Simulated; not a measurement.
Zn(iPr)2 (C6H14Zn). Charge 0, multiplicity 1. Geometry r2SCAN-D4/def2-SVP.

```xyz
21

C    -1.030   -1.091    1.270
C    -0.263   -1.296    2.580
C    -1.450   -2.430    0.656
C     1.023    1.089   -1.272
C     1.454    2.422   -0.652
C     0.262    1.306   -2.583
Zn   -0.007    0.000   -0.003
H    -1.950   -0.516    1.499
H    -0.001   -0.344    3.071
H     0.680   -1.850    2.422
H    -0.853   -1.885    3.309
H    -2.053   -3.031    1.366
H    -2.057   -2.306   -0.257
H    -0.578   -3.051    0.386
H     1.939    0.507   -1.501
H     2.056    2.289    0.263
H     0.586    3.049   -0.382
H     2.065    3.020   -1.357
H     0.860    1.893   -3.308
H    -0.007    0.358   -3.079
H    -0.676    1.868   -2.426
```

B3LYP takes the VWN-RPA correlation. Another isomer (singlet) lies 0.54 eV lower at PBE0-D4/def2-TZVP; other spin states weren't run for this one.

Question: Estimate the orbital energies around the gap (eV) with r2SCAN-D4/def2-TZVP, r2SCANh-D4/def2-TZVP, B3LYP-D4/def2-TZVP, PBE0-D4/def2-SVP, PBE0-D4/def2-TZVP.

Answer: 
```tsv
orbital	r2SCAN-D4/def2-TZVP	r2SCANh-D4/def2-TZVP	B3LYP-D4/def2-TZVP	PBE0-D4/def2-SVP	PBE0-D4/def2-TZVP
HOMO−13	-11.07	-11.66	-11.97	-12.21	-12.26
HOMO−12	-10.67	-11.36	-11.76	-11.99	-12.05
HOMO−11	-10.59	-11.17	-11.56	-11.78	-11.83
HOMO−10	-10.46	-11.14	-11.49	-11.72	-11.77
HOMO−9	-9.90	-10.45	-10.78	-11.01	-11.04
HOMO−8	-9.70	-10.28	-10.64	-10.86	-10.89
HOMO−7	-9.33	-9.88	-10.24	-10.40	-10.46
HOMO−6	-9.28	-9.83	-10.19	-10.36	-10.42
HOMO−5	-8.25	-8.75	-9.12	-9.31	-9.33
HOMO−4	-8.17	-8.69	-9.06	-9.25	-9.27
HOMO−3	-8.09	-8.60	-8.98	-9.12	-9.16
HOMO−2	-8.00	-8.51	-8.91	-9.05	-9.09
HOMO−1	-6.73	-7.17	-7.58	-7.63	-7.70
HOMO	-5.27	-5.67	-5.98	-6.09	-6.15
LUMO	-0.51	-0.26	-0.37	0.38	-0.10
LUMO+1	-0.42	-0.17	-0.27	1.06	0.00
LUMO+2	-0.11	0.14	-0.04	1.13	0.22
LUMO+3	1.56	1.77	1.27	2.50	1.59
LUMO+4	2.00	2.26	1.76	2.78	2.12
LUMO+5	2.58	2.82	2.29	3.39	2.65
```

Wall times with 21 atoms in the input: PBE0-D4/def2-SVP single point, 4.2 s; B3LYP-D4/def2-TZVP single point, 8.5 s; r2SCAN-D4/def2-TZVP single point, 10 s; PBE0-D4/def2-TZVP single point, 14 s; r2SCANh-D4/def2-TZVP single point, 14 s. They ran on 4 threads of Arm Neoverse V2. Launch command: `dft run in.yaml --threads 4 --pin off --events-out ev --progress --plain --max-ram 4787MiB`. This isn't a like-for-like benchmark. The hosts were shared with other jobs. The program was a development build.
